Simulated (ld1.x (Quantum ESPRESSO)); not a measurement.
# americium: excitation energies, all-electron against TM

```json
{
 "Element": "americium",
 "Generator": "ld1.x (Quantum ESPRESSO) 7.5",
 "Type": "norm-conserving Troullier–Martins (Kleinman–Bylander form)",
 "Functional": "PW91",
 "Relativity": "scalar-relativistic",
 "Frozen core": "[Xe] 4f14 5d10 5f7",
 "Valence charge": "10",
 "Reference configuration": "6s2 6p6 6d0 7s1 7p0 (charge +1)",
 "Partial waves": "6p (bound): rc 2.35 bohr; 6d (bound, empty): rc 3.60 bohr; 6f channel at 0.45 Ry: rc 3.60 bohr; 6s (bound): rc 1.90 bohr",
 "Local potential": "the s channel",
 "Core correction": "a·sin(br)/r model core inside 1.85 bohr"
}
```

Occupied shells without a wave of their own: 7s. They enter only through the test configuration that unscreens the potential, and ld1.x also counts them in the model core charge.

Energies are relative to the spin-unpolarised reference configuration 6s2 6p6 6d0 7s1 7p0; without spin polarisation the order of configurations can differ from experiment.

ld1.x takes every shell without a wave as core, so the model core holds the 7s electrons as well and exchange and correlation see them twice. This cancels in the reference configuration, but the file is broken for other ones, and its errors say nothing about a proper core correction.

```json
{"valence configuration": "6s2 6p6 6d0 7s2 7p0", "charge": "0", "ΔE all-electron (eV)": "-6.433", "error AE − PS (meV)": "+298"}
{"valence configuration": "6s2 6p6 6d0 7s0 7p0", "charge": "+2", "ΔE all-electron (eV)": "11.920", "error AE − PS (meV)": "-875"}
{"valence configuration": "6s2 6p6 6d0 7s1.5 7p0", "charge": "+0.5", "ΔE all-electron (eV)": "-3.860", "error AE − PS (meV)": "+214"}
{"valence configuration": "6s2 6p6 6d0 7s1 7p1", "charge": "0", "ΔE all-electron (eV)": "-3.343", "error AE − PS (meV)": "-54"}
{"valence configuration": "6s2 6p6 6d0 7s0 7p1", "charge": "+1", "ΔE all-electron (eV)": "4.022", "error AE − PS (meV)": "-604"}
{"valence configuration": "6s2 6p6 6d1 7s0 7p0", "charge": "+1", "ΔE all-electron (eV)": "2.359", "error AE − PS (meV)": "-558"}
{"valence configuration": "6s2 6p6 6d0 7s0 7p2", "charge": "0", "ΔE all-electron (eV)": "-0.023", "error AE − PS (meV)": "-614"}
```

ld1.x printed “convergence not achieved” for 7 of the counted tests; their residual had stalled under 1e-8, short of the target of 1e-14.

The potential misses its own reference levels by up to 0.6 eV.

Run time: the calculation behind this took 4.5 s of wall time on one thread (processor not recorded).
